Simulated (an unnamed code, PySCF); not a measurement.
System: C4H5, charge 0, multiplicity 2. It need not be the lowest isomer of its formula. 
Geometry from a B3LYP-D3(BJ)/def2-TZVP (unnamed code) optimisation:
SMILES: CC1=C[CH]1
```xyz
9

C      1.5704    -0.0434    -0.0304
C      0.1025     0.0124     0.0296
C     -0.9996     0.6074     0.4180
C     -1.1416    -0.6389    -0.3274
H      1.9202    -0.9881     0.3956
H      1.9055    -0.0252    -1.0707
H      2.0337     0.7835     0.5078
H     -1.4719     1.4219     0.9387
H     -1.5777    -0.8170    -1.3107
```
Charge 0, spin multiplicity 2.

Dipole moments at this geometry, in debye (magnitudes).

```csv
level,program,dipole (D)
HF/def2-TZVPD,PySCF,1.72
PBE/def2-TZVPD,unnamed code,1.90
BLYP/def2-TZVPD,unnamed code,1.90
BHLYP/def2-TZVPD,unnamed code,1.83
M06-2X/def2-TZVPD,PySCF,1.83
CAM-B3LYP/def2-TZVPD,unnamed code,1.88
LC-wPBE/def2-TZVPD,unnamed code,1.86
wB97M-V/def2-TZVPD,unnamed code,1.92
CCSD(T)/aug-cc-pVDZ,unnamed code,1.80
```
